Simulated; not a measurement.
Coulomb parameter of the 6d shell of the hassium ion Hs3+ in the model configuration [Rn] 5f14 6d2 7s1 7p2, as a second difference U = [E(n + 0.25) + E(n - 0.25) - 2 E(n)] / (0.25)^2 with all orbitals relaxed. "Bare": the charge of the atom changes with n. "Screened": the 7p shell takes up the change at fixed total charge, which measures U(6d,6d) + U(7p,7p) - 2 U(6d,7p). Calculated with a radial shooting solver on a logarithmic mesh with Libxc functionals: scalar-relativistic Kohn-Sham, PBEsol, spin-unpolarised, spherical densities, finite nucleus; Fermi nuclear charge, rms radius 5.97 fm (estimated from 0.836 A^(1/3) + 0.57 fm).

case,configuration,E - E(n) (eV)
start,[Rn] 5f14 6d2 7s1 7p2,0.000
bare +0.25,[Rn] 5f14 6d2.25 7s1 7p2,-9.684
bare -0.25,[Rn] 5f14 6d1.75 7s1 7p2,10.411
screened +0.25,[Rn] 5f14 6d2.25 7s1 7p1.75,-3.726
screened -0.25,[Rn] 5f14 6d1.75 7s1 7p2.25,3.821

U(bare) = 11.640 eV, U(screened by 7p) = 1.520 eV, against the Slater integral F0(6d,6d) = 14.196 eV with frozen orbitals.

Time and hardware: 5 timed runs behind this took 0.27 to 0.29 s of wall time each (median 0.28 s), on one thread (processor not recorded).
